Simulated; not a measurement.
`[NH2][Zn][O][SiH3]` + HCl → `[SiH3][O][Zn][Cl]` + NH₃ at 298.15 K and 1 bar (ligand exchange at a Zn–N bond).

Calculated with an electronic-structure code (gas phase, PBE0-D4/def2-TZVP geometries, no zero-point term in ΔE). CCSD(T)/CBS is the MP2 limit (def2-TZVPP, def2-QZVPP) plus CCSD(T) − MP2 in def2-TZVPP, frozen cores. This one scheme is used for every species. Scalar relativity is left out up to krypton. One conformer a species, not always the lowest.

```
             species  CCSD(T)/CBS energy (Eh)  H − E (kJ/mol)  S (J/(mol·K))
`[NH2][Zn][O][SiH3]`              -2200.41345           164.2          375.3
                 HCl               -460.38127            26.6          186.8
 `[SiH3][O][Zn][Cl]`              -2604.33020            99.8          363.4
                 NH₃                -56.50880           100.5          192.4
```

H − E and S are ideal-gas, rigid-rotor, harmonic terms from PBE0-D4/def2-TZVP, for one conformer and one mirror image of each species. 1 Eh = 2625.50 kJ/mol, R = 8.31446 J/(mol·K).

**Question.** By hand: ΔE, ΔH, ΔS and ΔG.

**Answer.** ΔE = (-2604.33020) + (-56.50880) − (-2200.41345) − (-460.38127) = -0.04428 Eh = -116.3 kJ/mol. Δ(H − E) = 99.8 + 100.5 − 164.2 − 26.6 = 9.5, so ΔH = -106.8 kJ/mol. ΔS = 363.4 + 192.4 − 375.3 − 186.8 = -6.3 J/(mol·K). ΔG = -106.8 − 298.15 × (-6.3)/1000 = -104.9 kJ/mol.

**Question.** By hand: the equilibrium constant, and the temperature at which ΔG would vanish if ΔH and ΔS stayed fixed.

**Answer.** log₁₀ K = −ΔG/(RT ln 10) = 18.4. ΔG = 0 at ΔH/ΔS = 16952 K, far beyond where these terms or the molecules hold.

The number of gas molecules stays the same, so ΔS is small and ΔH decides. A doubt of 5 kJ/mol in ΔE shifts log₁₀ K by 0.9 here. Other conformers and mirror images would add mixing entropy, several J/(mol·K) or more a flexible species. Modes under 60 cm⁻¹, often nearly free rotors, make the harmonic entropy too high. These are equilibria of isolated gas molecules and say nothing of rates. Largest T1 diagnostic: 0.015 (customary marks: 0.02 for closed shells, 0.045 for open ones).

Wall times of runs on species here (2 to 9 atoms): CCSD(T)/def2-TZVPP single point (2 runs), 0.25 to 1.6 s each on 2 threads; PBE0-D4/def2-TZVPP single point (4 runs), 0.2 to 3.2 s each on 2 to 4 threads; CCSD(T)/def2-QZVPP single point (2 runs), 0.95 to 10 s each on 2 threads; PBE0-D4/def2-TZVP relaxation (4 runs), 0.65 s to 2.1 min each on 2 to 4 threads; PBE0-D4/def2-TZVP vibrational analysis (4 runs), 1.5 s to 1.9 min each on 2 to 4 threads. They ran on AMD EPYC 7R13 or Arm Neoverse V1 (where recorded). Some hosts were shared, and the program was a development build.
